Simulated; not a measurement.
A geometry optimisation was started from the structure below. [Hf(OH)4]+ (intended: bonds 4 Hf–O, 4 H–O), all coordinates scaled by 0.88.

```xyz
9

Hf     0.0277    -0.1881    -0.0311
O      1.3600    -0.3862    -0.9757
H      1.8903     0.2758    -0.9962
O      0.3896     0.0107     1.5604
H      0.3069     0.8250     1.7857
O     -0.5431     1.2717    -0.5344
H     -0.9511     1.2184    -1.2792
O     -1.1529    -1.3311    -0.1379
H     -1.3274    -1.6962     0.6083
```
Charge +1, spin multiplicity 2.

Calculation: PBE0/def2-TZVP with def2 ECPs, unrestricted.

After 17 energy evaluations the energy has fallen by 12.19 eV and all four OH groups are still bound to Hf through O: the compressed bonds have lengthened and the Hf–O–H angles have opened. Four non-bonded contacts, short enough at the start to pass the distance test for a bond, no longer do: Hf1–H3 (2.15 → 2.81 Å), Hf1–H5 (2.10 → 2.83 Å), Hf1–H7 (2.12 → 2.81 Å), Hf1–H9 (2.13 → 2.83 Å). The end point (C2): minimum.

Final geometry:
```xyz
9

Hf    -0.1021    -0.1507     0.2828
O      1.2629    -0.1684    -1.2220
H      2.0333     0.3654    -1.4653
O      0.4787     0.4769     1.9578
H      0.6852     0.7038     2.8647
O     -0.4591     1.3657    -1.0214
H     -0.8205     1.4404    -1.9166
O     -1.2560    -1.6339     0.2096
H     -1.8223    -2.3992     0.3103
```

At the end point <S²> = 0.77. Spin–orbit coupling is left out, which matters for heavy atoms. The multiplicity was held at 2; other spin states were not compared, and one may lie lower. Bonds are judged by distance (1.2 times the sum of covalent radii, 1.32 for bridging hydrogen, 1.5 where pieces are held stiffly; atoms across a flat four-ring of two O, N, S or halogen bridges, and doubly bridged s-block atoms, are not joined).
